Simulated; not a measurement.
A set of 12 reactions (ligand exchange), with CCSD(T)/CBS values in kJ/mol:

| reaction | ΔE |
| --- | --- |
| `O[BH][AlH][F]` + `[NH2][AlH2]` → `OB[NH][AlH2]` + `[F][AlH2]` | -140.8 |
| `[BH2][AlH][CH3]` + `C#CO` → `C#C[O][AlH][CH3]` + BH₃ | -192.2 |
| `O[C](=S)[InH][F]` + H₂Se → `[F][InH][SeH]` + `OC=S` | -105.0 |
| `C=N[SiH](C)Cl` + H₂S → `C[SiH](S)Cl` + `C=N` | -8.7 |
| `CO[SiH](Br)O[SiH3]` + `CN[SiH](O)O` → `CN([SiH3])[SiH](O)O` + `CO[SiH](O)Br` | 54.9 |
| `P[SiH]1CS1` + `PBS` → `PBSP` + `C1[SiH2]S1` | 23.9 |
| `[CH3][Al]([F])[CH2][SiH3]` + `N[SiH3]` → `[CH3][Al]([F])[NH][SiH3]` + `C[SiH3]` | -95.2 |
| `OC(F)B(F)F` + `N=C=O` → `O=C=NB(F)F` + `OCF` | -116.7 |
| `[SiH3]NBS` + HCl → `SBCl` + `N[SiH3]` | 31.4 |
| `C[B](F)[SnH3]` + `[NH2][AlH2]` → `CB(F)[NH][AlH2]` + `[SnH4]` | -131.9 |
| `B[SiH2]O[SiH2]F` + `N[SiH3]` → `B[SiH2]N[SiH3]` + `O[SiH2]F` | 47.6 |
| `BC(O)OBCl` + `O[SiH3]` → `[SiH3]OBCl` + `BC(O)O` | -16.5 |

Program: an electronic-structure code. Geometries: PBE0-D4/def2-TZVP. ΔE: electronic, gas phase. CBS: MP2 limit from def2 TZ/QZ plus the TZ coupled-cluster correction, frozen cores. This one scheme is used for every species. DFT in def2-TZVPP. B3LYP here is the variant with VWN-RPA as its local correlation; programs differ in this. def2 core potentials past Kr. For Br, In, Se, Sn outer-core shells are correlated without core-valence functions, which leaves a few kJ/mol of doubt a bond. Scalar relativity is left out up to krypton. Each species was taken in one conformer, which may not be the lowest. Close contacts that the SMILES don't draw, and that count in the energies: Al···F 2.01 Å in `CB(F)[NH][AlH2]`; O···B 1.70 Å in `BC(O)OBCl`; O···B 1.66 Å in `BC(O)O`.

Problem. Give the mean, mean absolute and largest difference (level minus CCSD(T)/CBS, kJ/mol) for: PBE-D4, PBE0-D4, B3LYP-D4, ωB97X-V, ωB97M-V, r2SCAN, PBE0, B3LYP, MP2/def2-TZVPP, CCSD(T)/def2-TZVPP, HF/def2-QZVPP, MP2/def2-QZVPP, MP2/CBS(def2), CCSD/CBS(def2). (An estimate is asked.)

Solution. The calculation gave: 
| level | mean | mean absolute | largest |
| --- | --- | --- | --- |
| PBE-D4 | 3.0 | 7.7 | 18.1 |
| PBE0-D4 | 0.8 | 3.7 | 12.9 |
| B3LYP-D4 | 0.3 | 2.5 | 5.0 |
| ωB97X-V | 0.3 | 1.4 | -4.5 |
| ωB97M-V | -1.0 | 2.0 | -7.5 |
| r2SCAN | -1.0 | 2.7 | -6.5 |
| PBE0 | 1.0 | 4.1 | 15.1 |
| B3LYP | 0.7 | 2.8 | 7.0 |
| MP2/def2-TZVPP | -3.0 | 3.8 | -12.6 |
| CCSD(T)/def2-TZVPP | -0.1 | 1.9 | -5.0 |
| HF/def2-QZVPP | -4.2 | 12.4 | -34.3 |
| MP2/def2-QZVPP | -2.9 | 3.2 | -13.5 |
| MP2/CBS(def2) | -2.9 | 3.0 | -13.2 |
| CCSD/CBS(def2) | -0.1 | 1.6 | -6.6 |

The largest T1 diagnostic in the set is 0.019, for `O[C](=S)[InH][F]` (customary mark 0.02).

CCSD(T)/CBS is a level of theory with its own doubt, and the functionals carry their triple-zeta basis error, so these figures describe this set and don't rank the functionals.

Wall-clock times of runs on species here (2 to 15 atoms): PBE-D4/def2-TZVPP single point (45 runs), 0.2 to 8 s each on 2 to 4 threads, plus one NVIDIA H100 GPU for 2 of the runs; B3LYP-D4/def2-TZVPP single point (45 runs), 0.25 to 10 s each on 2 to 4 threads, plus one NVIDIA H100 GPU for 2 of the runs; wB97X-V/def2-TZVPP single point (45 runs), 0.45 to 17 s each on 2 to 4 threads, plus one NVIDIA H100 GPU for 2 of the runs; CCSD(T)/def2-QZVPP single point (15 runs), 0.95 s to 5.5 min each on 2 to 4 threads, plus one NVIDIA H100 GPU for 3 of the runs; PBE0-D4/def2-TZVP relaxation (45 runs), 0.6 s to 5.7 min each on 2 to 4 threads, plus one NVIDIA H100 GPU for 3 of the runs; PBE0-D4/def2-TZVP vibrational analysis (36 runs), 1.5 s to 3.7 min each on 2 to 4 threads. They ran on various AMD EPYC, Arm Neoverse and Intel Xeon processors (where recorded). Some hosts and some GPUs were shared, and the program was a development build.
